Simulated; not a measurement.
```yaml
crystal:
  periodic: [false, false, false]
  atoms:
    - {symbol: C, position_ang: [-1.388337, -2.690487, -1.692594]}
    - {symbol: O, position_ang: [-0.930677, -1.341721, -1.389049]}
    - {symbol: Hf, position_ang: [0.256389, 0.140019, -0.735212]}
    - {symbol: Cl, position_ang: [0.986303, 1.470931, -2.750456]}
    - {symbol: N, position_ang: [-1.131709, 1.422628, 0.257604]}
    - {symbol: C, position_ang: [-2.586401, 1.131126, 0.554872]}
    - {symbol: C, position_ang: [-0.683710, 2.742196, 0.847224]}
    - {symbol: C, position_ang: [1.306768, -1.444976, 1.102615]}
    - {symbol: C, position_ang: [1.569326, -0.054181, 1.546153]}
    - {symbol: C, position_ang: [2.517488, 0.556743, 0.586071]}
    - {symbol: C, position_ang: [2.856243, -0.463738, -0.439227]}
    - {symbol: C, position_ang: [2.116129, -1.699433, -0.115742]}
    - {symbol: H, position_ang: [-2.477171, -2.830025, -1.349247]}
    - {symbol: H, position_ang: [-0.739672, -3.479821, -1.160745]}
    - {symbol: H, position_ang: [-1.341149, -2.886308, -2.824497]}
    - {symbol: H, position_ang: [-3.272921, 1.957871, 0.132484]}
    - {symbol: H, position_ang: [-2.788244, 1.069111, 1.691684]}
    - {symbol: H, position_ang: [-2.905343, 0.136679, 0.082961]}
    - {symbol: H, position_ang: [-1.305231, 3.620021, 0.428695]}
    - {symbol: H, position_ang: [0.414711, 2.963231, 0.590645]}
    - {symbol: H, position_ang: [-0.786805, 2.761823, 1.999100]}
    - {symbol: H, position_ang: [0.611825, -2.185258, 1.609120]}
    - {symbol: H, position_ang: [1.109443, 0.455273, 2.448603]}
    - {symbol: H, position_ang: [2.919753, 1.617076, 0.622095]}
    - {symbol: H, position_ang: [3.538948, -0.304935, -1.329944]}
    - {symbol: H, position_ang: [2.134043, -2.663823, -0.713223]}
basis:
  gaussian: {orbitals: def2-SVPD, final_grid: {core_spheres: 20, valence_spheres: 16, degree: 47}}
magnetization: {spin_polarized: true, initial_magnetization: 0}
hamiltonian: {xc: {name: PBE1PBE}}
output: {forces: true}
```

```sh
$ dft run in.yaml --threads 11 --pin off --events-out ev --progress --plain --max-ram 174080MiB --backend cuda --devices 0, --max-vram 75GiB
```

It prints (some lines left out):

```
Error: YAML parse error: error: line 33 column 19: hamiltonian.xc: no functional is named "PBE1PBE"; the names, which are not case-sensitive, are SVWN5, SPW92, PBE, PBE0, PBEsol, revPBE, revPBE0, RPBE, rPW86-PBE, HSE06, wPBEh, LC-wPBE, HISS, HF, BLYP, B3LYP, B3LYP5, BHLYP, CAM-B3LYP, r2SCAN, r2SCANh, r2SCAN0, r2SCAN50, B97, wB97, wB97X, wB97X-V, B97M-V, wB97M-V, B2PLYP, B2GP-PLYP, PBE0-DH, PBE-QIDH
31 |   gaussian: {orbitals: def2-SVPD, final_grid: {core_spheres: 20, valence_spheres: 1…
32 | magnetization: {spin_polarized: true, initial_magnetization: 0}
33 | hamiltonian: {xc: {name: PBE1PBE}}
34 | output: {forces: true}
```

(1) Something in this input is off. What?

Results:

(1) The method's name isn't one that the program takes here. The program refused the input.

HSE06 is defined as in plane-wave codes.
